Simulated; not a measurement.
`NBN` and `COB(N)N` differ in one atom or group.

PBE0-D4/def2-TZVP geometries, multiplicity 1. Each molecule was computed in one conformer, which needn't be the lowest.

| property | `NBN` |
| --- | --- |
| HOMO–LUMO gap (ωB97M-V/def2-TZVPP) / eV | 11.62 |
| size of the dipole moment (PBE/def2-TZVPP) / D | 1.42 |
| size of the dipole moment (ωB97M-V/def2-TZVPP) / D | 1.38 |
| LUMO energy (PBE/def2-TZVPP) / eV | 0.29 |
| HOMO–LUMO gap (PBE/def2-TZVPP) / eV | 5.78 |
| zero-point energy (PBE0-D4/def2-TZVP) / kJ/mol | 175.1 |

(1) What does the change do to each property? (Best estimate.)

Answers

(1) The calculation gave: 
```csv
property,`COB(N)N`,shift
HOMO–LUMO gap (ωB97M-V/def2-TZVPP) / eV,11.34,-0.28
size of the dipole moment (PBE/def2-TZVPP) / D,1.46,0.04
size of the dipole moment (ωB97M-V/def2-TZVPP) / D,1.50,0.12
LUMO energy (PBE/def2-TZVPP) / eV,0.11,-0.18
HOMO–LUMO gap (PBE/def2-TZVPP) / eV,5.43,-0.35
zero-point energy (PBE0-D4/def2-TZVP) / kJ/mol,263.3,88.2
```

With PBE0 the HOMO rises by 0.12 eV and the LUMO falls by 0.20 eV, so the gap narrows by about 0.32 eV. PBE moves the HOMO by 0.16 eV and ωB97M-V by 0.09 eV. The zero-point energy changes by 88.2 kJ/mol with +12 modes. Dipoles are sizes alone; their direction can turn.

Positive LUMOs are unbound, so they and the gaps depend on the basis.

Wall-clock times of runs on species here (8 to 12 atoms): PBE0-D4/def2-TZVPP single point (2 runs), 1.9 to 2.4 s each; B97M-V/def2-TZVPP single point (2 runs), 5 to 7.5 s each; PBE0-D4/def2-TZVP relaxation (2 runs), 13 to 20 s each; PBE0-D4/def2-TZVP vibrational analysis (2 runs), 71 s to 1.8 min each. They ran on 2 to 4 threads of Arm Neoverse V2 (where recorded). Some hosts were shared with other jobs. The program was a development build.
